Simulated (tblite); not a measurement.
Species: C4H9Si (doublet state).
Z-matrix (Å and degrees, GFN2-xTB geometry), rows numbered from 1:
```
C 
C   1  1.3771
C   2  1.3772  1  121.58
C   2  1.4996  1  119.21  3  -178.24
Si  4  1.9072  2  110.71  1    89.70
H   1  1.0752  2  121.14  3    -0.72
H   1  1.0749  2  121.44  3   179.86
H   3  1.0749  2  121.43  1  -179.96
H   3  1.0752  2  121.14  1     0.47
H   4  1.0902  2  109.86  1  -149.32
H   4  1.0903  2  109.88  1   -31.41
H   5  1.4631  4  109.26  2   -59.89
H   5  1.4635  4  109.40  2    60.23
H   5  1.4647  4  108.61  2  -179.77
```

Structure optimised with GFN2-xTB, isolated species. This method treats the open shell by occupation alone, without spin polarisation.

Masses are those of the commonest isotopes; rigid-rotor values at the optimised geometry. The values belong to one conformer with, in the numbering `[CH2:1][C:2](=[CH2:3])[CH2:4][SiH3:5]`, H–C1–C2–C3 -1° and 180°, C1–C2–C4–Si5 90°.

Task: Give the principal moments of inertia and the rotational constants in GHz.

Result: Ia = 73.78, Ib = 213.28, Ic = 242.37 u·Å²; 505379 MHz·u·Å²/I gives 6850, 2370 and 2085 MHz, that is A = 6.8501, B = 2.3695, C = 2.0852 GHz.

Task: What kind of rotor is it?

Result: An asymmetric top: κ = (2 × 2370 − 6850 − 2085)/(6850 − 2085) = -0.88.

Task: What does the inertial defect say?

Result: Not planar: Δ = Ic − Ia − Ib = -44.69 u·Å². For a rigid frame Δ = −2 Σ m c², so Σ m c² = 22.34 u·Å² lies off the ab plane: 8.95 from hydrogen and 13.39 from heavier atoms. The atom farthest from that plane is 1.57 Å away.

For this open shell read J as N, the rotation without spin; fine and hyperfine splittings come on top. Its GFN2-xTB frequencies are all real (lowest 50 cm⁻¹). No vibrational averaging or centrifugal distortion is included, and the geometry carries the error of its method.

Time: 0.68 s of wall time. Hardware: AMD EPYC 7B13, one thread, no GPU, shared host. This is the geometry optimisation.

The numbers are calculated, not measured.
